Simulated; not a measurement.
Consider the ligand exchange at a B–Br bond: `CB(Br)CF` + HCl → `CB(Cl)CF` + HBr.

Isolated molecules relaxed with PBE0-D4/def2-TZVP; ΔE leaves out vibrations. CBS: MP2 limit from def2 TZ/QZ plus the TZ coupled-cluster correction, frozen cores. This one scheme is used for every species. DFT in def2-TZVPP. B3LYP here is the variant with VWN-RPA as its local correlation; programs differ in this. For Br outer-core shells are correlated without core-valence functions, which leaves a few kJ/mol of doubt a bond. Scalar relativity is left out up to krypton. One conformer a species, not always the lowest.

`CB(Br)CF`:

Cartesian coordinates in Å:
```
C 0.036 0.381 1.350
B -0.427 -0.328 0.057
Br -1.973 -1.475 0.034
C 0.282 -0.162 -1.329
F 1.384 0.682 -1.273
H -0.447 0.031 2.261
H -0.177 1.452 1.236
H 1.124 0.319 1.451
H -0.417 0.236 -2.077
H 0.614 -1.137 -1.709
```

HCl:

```xyz
2

Cl   -0.086    0.537   -0.337
H     0.086   -0.537    0.337
```

`CB(Cl)CF`:

Cartesian coordinates in Å:
```
C 1.366 0.269 -0.134
B -0.067 -0.150 -0.540
Cl -0.464 -0.617 -2.191
C -1.272 -0.181 0.463
F -0.915 0.200 1.750
H 1.344 1.317 0.191
H 1.681 -0.291 0.753
H 2.110 0.159 -0.922
H -1.706 -1.189 0.510
H -2.077 0.483 0.120
```

HBr:

Cartesian coordinates in Å:
```
Br 0.448 0.492 -0.248
H -0.448 -0.492 0.248
```

```
             level  ΔE (kJ/mol)  difference from CCSD(T)/CBS
            PBE-D4         -9.0                         -4.0
         r2SCAN-D4         -9.5                         -4.5
          B3LYP-D4        -10.3                         -5.3
           ωB97X-V        -10.2                         -5.2
           ωB97M-V        -10.2                         -5.2
            r2SCAN         -9.7                         -4.7
              PBE0         -9.4                         -4.4
             B3LYP        -11.9                         -6.9
     HF/def2-TZVPP        -11.2                         -6.2
    MP2/def2-TZVPP         -4.6                          0.4
CCSD(T)/def2-TZVPP         -6.4                         -1.4
     HF/def2-QZVPP        -11.5                         -6.5
    MP2/def2-QZVPP         -4.0                          1.0
      HF/CBS(def2)        -11.6                         -6.6
     MP2/CBS(def2)         -3.2                          1.8
    CCSD/CBS(def2)         -5.4                         -0.4
       CCSD(T)/CBS         -5.0                            0
```

Largest T1 diagnostic among the species: 0.011.

In def2-TZVPP, CCSD(T) changes the Hartree–Fock value by +4.8 kJ/mol (the triples alone add +0.3 kJ/mol) and MP2 changes it by +6.6 kJ/mol.

CCSD(T)/CBS has its own doubt, a few kJ/mol and more with outer-core shells, so smaller differences from it don't rank the levels.

Wall times of runs on species here (2 to 10 atoms): PBE-D4/def2-TZVPP single point (4 runs), 0.25 to 4.2 s each on 2 to 4 threads; B97M-V/def2-TZVPP single point (3 runs), 0.7 to 5.5 s each on 2 to 4 threads; r2SCAN-D4/def2-TZVPP single point (4 runs), 0.6 to 8.5 s each on 2 to 4 threads; CCSD(T)/def2-QZVPP single point (2 runs), 0.95 to 6.5 s each on 2 threads; MP2/def2-QZVPP single point (2 runs), 15 to 39 s each on 4 threads; CCSD(T)/def2-TZVPP single point (4 runs), 0.25 s to 6.3 min each on 2 to 4 threads. They ran on various AMD EPYC, Arm Neoverse and Intel Xeon processors (where recorded). Some hosts were shared with other jobs. The program was a development build.
